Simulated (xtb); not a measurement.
C6H14BO2, charge +1, singlet, from a rough starting geometry (a state made from the parent by changing its charge); GFN2-xTB (xtb 6.7.1).

Here is a job for xtb.
```
$ xtb mol.xyz --gfn 2 --chrg 1 --opt vtight --json

# file mol.xyz
23

C      3.09755335     1.13367298     0.54570768
C      2.64652531     0.03255991    -0.56080705
C      3.05488094    -1.33223030    -0.14338614
O      1.15949106     0.14234320    -0.57848895
B     -0.00672772    -0.03422388    -0.11367548
O     -1.13797180    -0.05521753     0.32231780
C     -2.60711356    -0.23075655     0.29755921
C     -3.19673296     1.07068270     0.75211931
C     -3.01465512    -0.68565585    -1.05392986
H      4.20190232     1.16932273     0.53159608
H      2.74233620     0.86777746     1.55050917
H      2.76108015     2.13227022     0.21155818
H      2.94822797     0.35013653    -1.49883491
H      2.71434808    -1.99692682    -0.90482847
H      4.09761962    -1.36157684    -0.07879004
H      2.71417432    -1.55246950     0.88970978
H     -2.79152505    -1.04115481     1.10229778
H     -4.30399241     0.88731895     0.82303397
H     -2.98683470     1.84619369     0.04721811
H     -2.83628562     1.46505927     1.72743853
H     -2.84006568     0.06868486    -1.76753549
H     -2.45158000    -1.59316191    -1.30757930
H     -4.11124522    -0.98170245    -0.99542224
```

What the program printed (banner, timings and long lists left out):

```
   ID    Z sym.   atoms
    1    6 C      1-3, 7-9
    2    8 O      4, 6
    3    5 B      5
    4    1 H      10-23

           -------------------------------------------------
          |                Calculation Setup                |
           -------------------------------------------------

           -------------------------------------------------
          |                 G F N 2 - x T B                 |
           -------------------------------------------------

          ...................................................
          :                      SETUP                      :
          :.................................................:
          :  # basis functions                  50          :
          :  # atomic orbitals                  50          :
          :  # shells                           32          :
          :  # electrons                        52          :
          :  max. iterations                   250          :
          :  Hamiltonian                  GFN2-xTB          :
          :  restarted?                      false          :
          :  GBSA solvation                  false          :
          :  PC potential                    false          :
          :  electronic temp.          300.0000000     K    :
          :  accuracy                    1.0000000          :
          :  -> integral cutoff          0.2500000E+02      :
          :  -> integral neglect         0.1000000E-07      :
          :  -> SCF convergence          0.1000000E-05 Eh   :
          :  -> wf. convergence          0.1000000E-03 e    :
          :  Broyden damping             0.4000000          :
          :  net charge                          1          :
          :  unpaired electrons                  0          :
          ...................................................

 iter      E             dE          RMSdq      gap      omega  full diag
   1    -29.2027658 -0.292028E+02  0.544E+00    8.64       0.0  T
   2    -29.3701221 -0.167356E+00  0.361E+00    6.16       1.0  T
   3    -29.3736746 -0.355249E-02  0.163E+00    6.89       1.0  T
   4    -29.3790957 -0.542112E-02  0.424E-01    6.12       1.0  T
   5    -29.3841390 -0.504331E-02  0.234E-01    6.46       1.0  T
   6    -29.3841058  0.331964E-04  0.115E-01    6.49       1.0  T
   7    -29.3843465 -0.240644E-03  0.176E-02    6.42       1.2  T
   8    -29.3843471 -0.635089E-06  0.794E-03    6.42       2.6  T
   9    -29.3843474 -0.322285E-06  0.242E-03    6.42       8.6  T
  10    -29.3843474 -0.102737E-07  0.470E-04    6.42      44.3  T
  11    -29.3843474  0.272497E-09  0.283E-04    6.42      73.7  T

   *** convergence criteria satisfied after 11 iterations ***

         :::::::::::::::::::::::::::::::::::::::::::::::::::::
         ::                     SUMMARY                     ::
         :::::::::::::::::::::::::::::::::::::::::::::::::::::
         :: total energy             -29.004925931984 Eh    ::
         :: gradient norm              0.167430498780 Eh/a0 ::
         :: HOMO-LUMO gap              6.417960254117 eV    ::
         ::.................................................::
         :: SCC energy               -29.384333671729 Eh    ::
         :: -> isotropic ES            0.125114856704 Eh    ::
         :: -> anisotropic ES         -0.005700500575 Eh    ::
         :: -> anisotropic XC          0.013850667334 Eh    ::
         :: -> dispersion             -0.011846713776 Eh    ::
         :: repulsion energy           0.379407739746 Eh    ::
         :: add. restraining           0.000000000000 Eh    ::
         :: total charge               1.000000000000 e     ::
         :::::::::::::::::::::::::::::::::::::::::::::::::::::

      -----------------------------------------------------------
     |                   =====================                   |
     |                        A N C O P T                        |
     |                   =====================                   |
     |               Approximate Normal Coordinate               |
     |                Rational Function Optimizer                |
      -----------------------------------------------------------
      -----------------------------------------------------------
     |                   =====================                   |
     |                        A N C O P T                        |
     |                   =====================                   |
     |               Approximate Normal Coordinate               |
     |                Rational Function Optimizer                |
      -----------------------------------------------------------

          ...................................................
          :                      SETUP                      :
          :.................................................:
          :   optimization level         verytight          :
          :   max. optcycles                   460          :
          :   ANC micro-cycles                  20          :
          :   degrees of freedom                63          :
          :.................................................:
          :   RF solver                   davidson          :
          :   write xtbopt.log                true          :
          :   linear?                        false          :
          :   energy convergence         0.1000000E-06 Eh   :
          :   grad. convergence          0.2000000E-03 Eh/α :
          :   maxmium RF displ.          1.0000000          :
          :   Hlow (freq-cutoff)         0.1000000E-01      :
          :   Hmax (freq-cutoff)         5.0000000          :
          :   S6 in model hess.         20.0000000          :
          ...................................................

generating ANC from exact Hessian ...
Using Lindh-Hessian (1995)
 Shifting diagonal of input Hessian by    9.7157843671648470E-003
 Lowest  eigenvalues of input Hessian
[...]
 * total energy  :   -29.0294732 Eh     change       -0.3242965E-06 Eh
 * total energy  :   -29.0294735 Eh     change       -0.3842950E-06 Eh
 * total energy  :   -29.0294739 Eh     change       -0.3713483E-06 Eh
 * total energy  :   -29.0294742 Eh     change       -0.2820019E-06 Eh
 * total energy  :   -29.0294744 Eh     change       -0.1854788E-06 Eh
 * total energy  :   -29.0294745 Eh     change       -0.1257309E-06 Eh
 * total energy  :   -29.0294746 Eh     change       -0.1064046E-06 Eh
 * total energy  :   -29.0294747 Eh     change       -0.1141713E-06 Eh
 * total energy  :   -29.0294749 Eh     change       -0.1352414E-06 Eh
 * total energy  :   -29.0294750 Eh     change       -0.1215581E-06 Eh
 * total energy  :   -29.0294751 Eh     change       -0.1168017E-06 Eh
 * total energy  :   -29.0294751 Eh     change       -0.7618794E-09 Eh
   *** GEOMETRY OPTIMIZATION CONVERGED AFTER 68 ITERATIONS ***
         :: total energy             -29.029475103697 Eh    ::
[...]
        19        2.0000           -0.6146971             -16.7268
        20        2.0000           -0.6138699             -16.7042
        21        2.0000           -0.6082575             -16.5515
        22        2.0000           -0.6057756             -16.4840
        23        2.0000           -0.5964786             -16.2310
        24        2.0000           -0.5940763             -16.1656
        25        2.0000           -0.5912907             -16.0898
        26        2.0000           -0.5875411             -15.9878 (HOMO)
        27                         -0.3474869              -9.4556 (LUMO)
        28                         -0.3203337              -8.7167
        29                         -0.2632405              -7.1631
        30                         -0.1423956              -3.8748
        31                         -0.0573390              -1.5603
        32                         -0.0534246              -1.4538
        33                         -0.0216895              -0.5902
        34                         -0.0147001              -0.4000
        35                         -0.0127776              -0.3477
        36                         -0.0080264              -0.2184
        37                          0.0242813               0.6607
       ...                                ...                  ...
        50                          1.1980317              32.6001
      -------------------------------------------------------------
                  HL-Gap            0.2400542 Eh            6.5322 eV
             Fermi-level           -0.4675140 Eh          -12.7217 eV

     #   Z          covCN         q      C6AA      α(0)
     1   6 C        3.753    -0.138    23.207     6.870
     2   6 C        3.721     0.113    18.832     6.198
     3   6 C        3.753    -0.137    23.204     6.869
     4   8 O        1.635    -0.169    16.872     5.545
     5   5 B        1.580     0.501    31.788    11.882
     6   8 O        1.635    -0.169    16.873     5.545
     7   6 C        3.721     0.113    18.833     6.198
     8   6 C        3.753    -0.138    23.208     6.870
     9   6 C        3.753    -0.137    23.204     6.869
    10   1 H        0.925     0.096     1.826     2.113
    11   1 H        0.925     0.071     2.079     2.255
    12   1 H        0.925     0.073     2.051     2.239
    13   1 H        0.924     0.100     1.787     2.091
    14   1 H        0.925     0.074     2.039     2.233
    15   1 H        0.925     0.096     1.825     2.113
    16   1 H        0.925     0.071     2.074     2.252
    17   1 H        0.924     0.100     1.787     2.091
    18   1 H        0.925     0.096     1.826     2.113
    19   1 H        0.925     0.071     2.079     2.255
    20   1 H        0.925     0.073     2.051     2.239
    21   1 H        0.925     0.071     2.074     2.252
    22   1 H        0.925     0.074     2.039     2.233
    23   1 H        0.925     0.096     1.825     2.113

 Mol. C6AA /au·bohr⁶  :       3725.365097
 Mol. C8AA /au·bohr⁸  :      83527.800406
 Mol. α(0) /au        :         93.435109

Wiberg/Mayer (AO) data.
largest (>0.10) Wiberg bond orders for each atom

 ---------------------------------------------------------------------------
     #   Z sym  total        # sym  WBO       # sym  WBO       # sym  WBO
 ---------------------------------------------------------------------------
     1   6 C    3.980 --     2 C    1.006    11 H    0.981    12 H    0.981
                            10 H    0.970
     2   6 C    3.841 --     1 C    1.006     3 C    1.005    13 H    0.951
                             4 O    0.824
     3   6 C    3.979 --     2 C    1.005    16 H    0.981    14 H    0.980
                            15 H    0.970
     4   8 O    2.660 --     5 B    1.634     2 C    0.824     6 O    0.142
     5   5 B    3.420 --     4 O    1.634     6 O    1.634
     6   8 O    2.660 --     5 B    1.634     7 C    0.824     4 O    0.142
     7   6 C    3.841 --     8 C    1.006     9 C    1.005    17 H    0.951
                             6 O    0.824
     8   6 C    3.980 --     7 C    1.006    19 H    0.981    20 H    0.981
                            18 H    0.970
     9   6 C    3.979 --     7 C    1.005    21 H    0.981    22 H    0.980
                            23 H    0.970
    10   1 H    0.990 --     1 C    0.970
    11   1 H    0.995 --     1 C    0.981
    12   1 H    0.995 --     1 C    0.981
    13   1 H    0.989 --     2 C    0.951
    14   1 H    0.994 --     3 C    0.980
    15   1 H    0.990 --     3 C    0.970
    16   1 H    0.995 --     3 C    0.981
    17   1 H    0.989 --     7 C    0.951
    18   1 H    0.990 --     8 C    0.970
    19   1 H    0.995 --     8 C    0.981
    20   1 H    0.995 --     8 C    0.981
    21   1 H    0.995 --     9 C    0.981
    22   1 H    0.994 --     9 C    0.980
    23   1 H    0.990 --     9 C    0.970
 ---------------------------------------------------------------------------

Topologies differ in total number of bonds
Writing topology from bond orders to xtbtopo.mol

molecular dipole:
                 x           y           z       tot (Debye)
 q only:       -0.012      -0.054      -0.060
   full:       -0.012      -0.075      -0.073       0.268
molecular quadrupole (traceless):
                xx          xy          yy          xz          yz          zz
 q only:       25.321       0.418     -11.759      -1.108       1.482     -13.562
  q+dip:       21.908       1.065     -10.857      -2.230       0.189     -11.051
   full:       21.416       0.554     -10.255      -1.303       0.758     -11.161

optimized geometry written to: xtbopt.xyz

           -------------------------------------------------
          | TOTAL ENERGY              -29.029475103697 Eh   |
          | GRADIENT NORM               0.000021890340 Eh/α |
          | HOMO-LUMO GAP               6.532207814598 eV   |
           -------------------------------------------------
```
